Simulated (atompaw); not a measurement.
LDA (PW92) PAW (atompaw) dataset for Cr (Z = 24), scalar-relativistic all-electron reference.

Input for atompaw 4.2.0.5:

```
Cr 24
LDA-PW scalarrelativistic loggrid 1500 logderivrange -2 5 176
4 4 3 0 0 0
4 0 1
4 1 0
3 2 5
0 0 0
c
c
c
v
c
c
v
v
2
3.00 2.50 2.25 2.10
y
0.05
n
y
3.25
n
y
0.15
n
custom rrkj vanderbiltortho gaussian
3 0.5 troulliermartins
3.00
3.00
3.00
2.75
2.30
2.30
PWSCFOUT
UPFDX 0.0125d0 UPFXMIN -7.d0 UPFZMESH 24.d0
END
```

Command:

```bash
atompaw < Cr.input > Cr.log
```

The program printed (summary file):

```
Completed calculations for Cr (AE)

 Exchange-correlation type: LDA, Perdew-Wang correlation

 Radial integration grid is logarithmic
 r0 =   3.4351539E-04 h =   8.2443693E-03   n =      1500 rmax =   8.0000000E+01

 Scalar relativistic calculation

 AEatom converged in  36 iterations
   nz     =  24.00
   delta  =       4.252974440915E-16

 All Electron Orbital energies:
  n  l      occupancy      energy
  1  0      2.0000000E+00 -4.3119490E+02
  2  0      2.0000000E+00 -4.8910683E+01
  3  0      2.0000000E+00 -5.4065624E+00
  4  0      1.0000000E+00 -3.0806667E-01
  2  1      6.0000000E+00 -4.1180838E+01
  3  1      6.0000000E+00 -3.3330709E+00
  4  1      0.0000000E+00 -7.9291264E-02
  3  2      5.0000000E+00 -2.2997103E-01

 Total energy
   Total                    :    -2096.96245713838834

 ---
 Completed calculations for Cr (SC)

 Exchange-correlation type: LDA, Perdew-Wang correlation

 Radial integration grid is logarithmic
 r0 =   3.4351539E-04 h =   8.2443693E-03   n =      1500 rmax =   8.0000000E+01

 Scalar relativistic calculation

 SCatom converged in   3 iterations
   nz     =  24.00
   delta  =       3.044038818137E-17

 Valence Electron Orbital energies:
  n  l      occupancy      energy
   4  0      1.0000000E+00 -3.0806667E-01
   4  1      0.0000000E+00 -7.9291267E-02
   3  2      5.0000000E+00 -2.2997103E-01

 Total energy
   Total                    :    -2096.96245713787994
   Valence                  :     -104.99611980395025

 PAW parameters:
       lmax =            2
         rc =    3.0061424621967801
        irc =         1102
   rc_shape =    2.5074312765662286
    rc_vloc =    2.2525581670206214
    rc_core =    2.1087622875362948
   Vloc: Norm-conserving Troullier-Martins with l= 3;e=   5.0000E-01
   Projector type: RRKJ pseudization + Vanderbilt ortho.
   Gaussian compensation charge shape with gausstol =   1.0000E-04

 Number of basis functions     6
 No.   n  nodes  l      Energy         Cp coeff         Occ
  1    4    3    0   -0.3080667E+00  0.6427473E+03  0.1000000E+01
  2  999    4    0    0.5000000E-01  0.9131120E+02  0.0000000E+00
  3    4    2    1   -0.7929127E-01  0.4048553E+02  0.0000000E+00
  4  999    3    1    0.3250000E+01  0.8831373E+00  0.0000000E+00
  5    3    0    2   -0.2299710E+00 -0.1689516E+02  0.5000000E+01
  6  999    1    2    0.1500000E+00 -0.3474996E+01  0.0000000E+00

 Eigenvalues of overlap operator (in the basis of projectors):
    1        1.43632780E-01
    2        5.43263204E-01
    3        3.00138683E+00
    4        2.37904609E+01
    5        9.00393917E+01
    6        1.97755572E+02

 Orbital leakage outside PAW augmentation regions
   orb  is_core?  %out_of_sphere
   1 0    T           0.00
   2 0    T           0.00
   3 0    T           0.01
   4 0    F          55.88
   2 1    T           0.00
   3 1    T           0.06
   4 1    F          83.68
   3 2    F           8.10

 Summary of PAW energies
   Total valence energy     :   -104.99611441492901
   Smooth energy            :      9.55251286553487
   One center               :   -114.54862728046388
   Smooth kinetic           :      6.97075709964741
   Vloc energy              :     -1.01990149234554
   Smooth exch-corr         :     -2.87093838291460
   One-center xc            :    -90.17015941244212
```

The run took about 3.5 s on one core of a shared server CPU.
